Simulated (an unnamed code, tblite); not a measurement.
Cost and result up the ladder for InMe2Cl (C₂H₆ClIn) (10 atoms). Charge 0, multiplicity 1. Geometry: PBE0-D4/def2-SVP.

```tsv
atom	x (Å)	y (Å)	z (Å)
In1	-0.2641	-0.1548	-0.3571
C2	-0.6371	1.9216	0.0501
H3	0.2735	2.5084	-0.1416
H4	-0.9241	2.0576	1.1031
H5	-1.4454	2.2791	-0.6013
C6	0.9888	-1.7155	0.4247
H7	0.6994	-1.9409	1.4619
H8	2.0417	-1.3979	0.4178
H9	0.8714	-2.6172	-0.1907
Cl10	-1.6042	-0.9404	-2.1670
```

The unnamed code on 2 threads of Arm Neoverse V1 on a shared host; xTB runs through tblite. Times are rough, summed over both states, and most runs start from the orbitals of an earlier one. PBE0-D4/def2-TZVP serves as the yardstick here, not as an exact answer. The other state is a triplet.

In the def2 sets In takes a core potential; there is no spin–orbit coupling. The xTB rows come from tblite.

xTB has no spin-polarisation term.

| level | functions | wall time | vertical triplet (eV) | difference from PBE0-D4/def2-TZVP (eV) |
| --- | --- | --- | --- | --- |
| GFN2-xTB | 32 | – | 3.93 | -0.85 |
| GFN1-xTB | 38 | – | 4.96 | 0.18 |
| PBE-D4/def2-TZVP | 185 | 9 s | 4.45 | -0.34 |
| PBE0-D4/def2-TZVP (with forces) | 185 | 20 s | 4.78 | 0.00 |
| r2SCAN-D4/def2-TZVP (with forces) | 185 | 22 s | 4.52 | -0.27 |
